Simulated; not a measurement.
Ideal-gas functions of C₂H₄AlFO, SMILES `C=[C](F)[AlH][OH]` at 800 K and 1 bar, from a frequency run at PBE0-D4/def2-TZVP.

Molar mass 90.03 g/mol, point group Cs (symmetry number 1), electronic degeneracy 1, moments of inertia 63.484, 207.467, 270.951 u Å². Harmonic wavenumbers (cm⁻¹, unscaled): 69, 117, 264, 282, 369, 375, 515, 574, 612, 688, 777, 870, 927, 950, 1202, 1388, 1672, 1952, 3154, 3256, 3968.

Use S(trans) = R[1.5 ln M + 2.5 ln T − 1.1517]; rotational temperatures θ = 24.2544 K / I; S(rot) = R[ln(√π/σ · √(T³/θAθBθC)) + 1.5]; for each mode x = 1.438777 ν̃/T, S = R[x/(eˣ − 1) − ln(1 − e⁻ˣ)] and H = RT x/(eˣ − 1); 1 cm⁻¹ = 0.0119627 kJ/mol; R = 8.31446 J/(mol·K).

Q: By hand: the entropy, in J/(mol·K).

A: Translation 185.5. Rotation: θ = 0.3821, 0.1169, 0.0895 K, giving 123.6. Vibration, mode by mode: 25.67, 21.29, 14.59, 14.05, 11.87, 11.75, 9.24, 8.41, 7.92, 7.05, 6.18, 5.39, 4.97, 4.80, 3.36, 2.58, 1.72, 1.15, 0.19, 0.16, 0.05, in all 162.4. Electronic 0.0. Sum 471.5 J/(mol·K).

Q: By hand: H − E and G − E in kJ/mol, counted from the electronic energy.

A: Zero-point energy ½ × 23981 × 0.0119627 = 143.4; thermal vibration 63.0; translation, rotation and pV give 4 RT = 26.6. H − E = 233.0 kJ/mol, and G − E = 233.0 − 800 × 471.5/1000 = -144.2 kJ/mol.

Vibration gives 34 % of the entropy, 47.0 J/(mol·K) of it from the modes under 150 cm⁻¹: soft modes count most, and the harmonic formula is weakest for them. The sum counts one conformer and one mirror image; others add a mixing term.

Wall-clock times of runs on this molecule (9 atoms): PBE0-D4/def2-TZVP relaxation, 24 s; PBE0-D4/def2-TZVP vibrational analysis, 1.7 min. They ran on 2 threads of Intel Xeon Platinum 8581C. The hosts were shared, so the times are rough. The program was a development build.
